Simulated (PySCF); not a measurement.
A geometry optimisation on C3H12HfOSi.

Computed with PBE0-D3(BJ)/def2-SVP geometry optimisation, gas phase, def2 core potentials past Kr (PySCF 2.14.0). Start geometry: GFN2-xTB. The input is one job of a driver script: a line of settings, then coordinates in Å.

Input:
```
{"job": {"xc": "PBE0", "basis": "def2-SVP", "d3": "d3bj", "grid": 1, "maxiter": 30, "shake": 0.03, "kind": "geom"}, "charge": 0, "multiplicity": 1}
Hf    -0.119320    -0.168230    -0.406630
C     -0.275540     2.167450    -0.556230
C     -1.922010    -1.042430     0.769180
C      0.077260    -1.022600    -2.489440
O      1.542730    -0.584700     0.467230
Si     1.917530    -0.104790     1.968290
H      0.765870     2.576460    -0.794150
H     -0.490090     2.660530     0.393640
H     -0.948550     2.621770    -1.240140
H     -1.440470    -1.609420     1.666000
H     -2.582020    -0.321180     1.275310
H     -2.473840    -1.746650     0.264740
H      0.199750    -2.053540    -2.464510
H     -1.026080    -1.001250    -3.005720
H      0.698330    -0.553100    -3.119580
H      0.774850     0.723820     2.531970
H      3.140190     0.750080     1.967620
H      2.105100    -1.275280     2.850130
```

Output:
```
step   0  E = -533.72075806  max force = 0.120555
step   1  E = -533.75559001  max force = 0.029165
step   2  E = -533.75881744  max force = 0.007482
step   3  E = -533.76063435  max force = 0.007126
step   4  E = -533.76165274  max force = 0.006897
step   5  E = -533.76276536  max force = 0.006102
step   6  E = -533.76342840  max force = 0.003716
step   7  E = -533.76408838  max force = 0.003136
step   8  E = -533.76481935  max force = 0.004495
step   9  E = -533.76540788  max force = 0.003220
step  10  E = -533.76590490  max force = 0.003062
step  11  E = -533.76613060  max force = 0.003785
step  12  E = -533.76629085  max force = 0.001027
step  13  E = -533.76638856  max force = 0.001215
step  14  E = -533.76644006  max force = 0.001064
step  15  E = -533.76645544  max force = 0.000871
step  16  E = -533.76646194  max force = 0.000469
step  17  E = -533.76646517  max force = 0.000250
optimisation converged
```

Energies in Eh; «max force» is the largest Cartesian gradient component in Eh/bohr.

How much energy does the optimisation release, in eV?

E(step 0) − E(last step) = 0.045707 Eh, which is 1.244 eV.

In short: final energy -533.76647 Eh after 17 steps; dipole 0.05 D.

How long does this job take on an Arm Neoverse V1 with one thread, no GPU, on a shared host? And the peak memory of the process?

About 5.0 min, with 0.68 GiB resident at the peak, the Python interpreter and its libraries included.
Labels such as C1 count atoms from 1, the log's own numbers from 0.
